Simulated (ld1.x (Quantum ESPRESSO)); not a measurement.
copper (Cu) ultrasoft: all-electron and pseudo phase curves

ld1.x (Quantum ESPRESSO) 7.5 input, shortened:

```
&input
   title='Cu', zed=29., rel=1, dft='PZ', iswitch=3,
   config='[Ar] 3d9 4s0 4p0'
 /
 &inputp
   pseudotype=3, tm=.true., lloc=-1, rcloc=1.90,
   nlcc=.true., new_core_ps=.true., rcore=0.90,
   which_augfun='PSQ', rmatch_augfun=1.20
 /
6
4S  1  0   0.00   0.00  1.65  2.20  0.0
4S  1  0   0.00  -1.30  1.65  2.20  0.0
3P  2  1   6.00   0.00  1.10  1.15  0.0
4P  3  1   0.00   0.00  1.10  1.15  0.0
3D  3  2   9.00   0.00  1.45  1.65  0.0
3D  3  2   0.00  -1.45  1.45  1.65  0.0
 &test
   configts(1)='3p6 3d9 4s0 4p0'
 /
```

The phase is arctan(r·u′/u) with u = r·R(r), unwrapped; energies in Ry, scanned from -9 to 5 Ry. A pole is an energy at which the radial function vanishes at the test radius. The pseudo phase is shifted by a multiple of π to meet the all-electron one at the reference energy, and phase errors are pseudo minus all-electron; the curves can meet again beyond the range given. Levels narrower than the energy grid can be missing from the lists of poles. n/a: not evaluated, since a narrow level or a reset projector energy made the automatic matching unsafe.

Question: For each channel, where are the poles, and over which energies does the pseudopotential scatter like the atom?

Answer:

```json
{"channel": "s", "radius (bohr)": "2.40", "reference energy (Ry)": "-1.66", "poles, all-electron": "0.12", "poles, pseudo": "0.12, 4.06", "unbroken range about the reference energy with phases within 0.05 rad": "below 2.6", "phase error 1 Ry above the reference energy (rad)": "-0.000"}
{"channel": "p", "radius (bohr)": "2.40", "reference energy (Ry)": "-1.13", "poles, all-electron": "1.28", "poles, pseudo": "1.29", "unbroken range about the reference energy with phases within 0.05 rad": "n/a", "phase error 1 Ry above the reference energy (rad)": "n/a"}
{"channel": "d", "radius (bohr)": "2.40", "reference energy (Ry)": "-2.20", "poles, all-electron": "-2.10, 3.34", "poles, pseudo": "-2.10, 3.42", "unbroken range about the reference energy with phases within 0.05 rad": "the whole range", "phase error 1 Ry above the reference energy (rad)": "-0.000"}
```

Phases in the s channel:

```
E (Ry)  all-electron  pseudo
 -9.00         1.411   1.411
 -8.52         1.405   1.404
 -8.04         1.398   1.397
 -7.56         1.390   1.390
 -7.08         1.381   1.381
 -6.60         1.370   1.370
 -6.12         1.358   1.357
 -5.64         1.342   1.342
 -5.16         1.323   1.323
 -4.68         1.298   1.298
 -4.20         1.264   1.264
 -3.72         1.214   1.214
 -3.24         1.134   1.133
 -2.76         0.978   0.978
 -2.28         0.583   0.583
 -1.80        -0.426  -0.427
 -1.32        -1.133  -1.133
 -0.84        -1.382  -1.382
 -0.36        -1.499  -1.499
  0.12        -1.571  -1.571
  0.60        -1.624  -1.625
  1.08        -1.670  -1.673
  1.56        -1.716  -1.721
  2.04        -1.767  -1.782
  2.52        -1.833  -1.876
  3.00        -1.933  -2.109
  3.48        -2.110  -3.638
  3.96        -2.510  -4.649
  4.44        -3.362  -4.896
  4.92        -4.034  -5.172
```

The run behind this took 1.5 s of wall time on one thread (processor not recorded).
